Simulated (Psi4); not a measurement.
Intended: C$_{2}$H$_{5}$O (SMILES [CH2]CO), doublet, at a GFN2-xTB geometry, WB97X/3-21G (Psi4).

Here is a job for Psi4.
```
memory 2 GB

molecule {
0 2
C     1.23502532    0.24455616    0.01838295
C    -0.02845231   -0.48036327    0.20825019
O    -1.17010918    0.18511102   -0.27092783
H     1.25698436    1.18291950   -0.49910586
H     2.15143949   -0.18706696    0.36554836
H    -0.01490920   -1.44991849   -0.31657984
H    -0.16026187   -0.72702926    1.28348887
H    -1.11181731    1.11504965   -0.02572778
}

set {
  basis 3-1g
  reference uks
}

energy('wb97x')
print_variables()
```

Output, abridged:

```
Traceback (most recent call last):
  File "psi4", line 375, in <module>
  File "<string>", line 29, in <module>
  File "site-packages/psi4/driver/driver.py", line 533, in energy
  File "site-packages/psi4/driver/procrouting/proc.py", line 2760, in run_scf
  File "site-packages/psi4/driver/procrouting/proc.py", line 1934, in scf_helper
  File "site-packages/psi4/driver/p4util/python_helpers.py", line 229, in _core_wavefunction_build
  File "site-packages/psi4/driver/p4util/python_helpers.py", line 169, in _pybuild_basis
  File "site-packages/psi4/driver/qcdb/libmintsbasisset.py", line 722, in pyconstruct
  File "site-packages/psi4/driver/qcdb/libmintsbasisset.py", line 976, in construct

psi4.driver.qcdb.exceptions.BasisSetNotFound: BasisSet::construct: Unable to find a basis set for atom 1 for key BASIS among:
  Shell Entries: ['C']
  Basis Sets: [('3-1G', '3-1G', None)]
  File Path: tmpkmv321kk, tmpkmv321kk, basis
  Input Blocks:

Printing out the relevant lines from the Psithon --> Python processed input file:
    H    -1.11181731    1.11504965   -0.02572778
    """)
    core.IO.set_default_namespace("")
    core.set_global_option("BASIS", "3-1g")
    core.set_global_option("REFERENCE", "uks")
--> energy('wb97x')
    print_variables()

!----------------------------------------------------------------------------------!
!                                                                                  !
!  BasisSet::construct: Unable to find a basis set for atom 1 for key BASIS among: !
!   Shell Entries: ['C']                                                           !
!   Basis Sets: [('3-1G', '3-1G', None)]                                           !
!   File Path: tmpkmv321kk,       !
!     tmpkmv321kk,                !
!     basis                                          !
!   Input Blocks:                                                                  !
!                                                                                  !
!----------------------------------------------------------------------------------!

QcdbException BasisSetNotFound: BasisSet::construct: Unable to find a basis set for atom 1 for key BASIS among:
  Shell Entries: ['C']
  Basis Sets: [('3-1G', '3-1G', None)]
  File Path: tmpkmv321kk, tmpkmv321kk, basis
  Input Blocks:
```

**Question.** What went wrong, and how is it mended?

**Answer.** The basis name is misspelt as 3-1g. The program stops before any SCF cycle: `psi4.driver.qcdb.exceptions.BasisSetNotFound: BasisSet::construct: Unable to find a basis set for atom 1 for key BASIS among:`. Mend: type 3-21G.
```diff
 set {
-  basis 3-1g
+  basis 3-21g
   reference uks
```
The mended run converges to -153.45920 Eh.
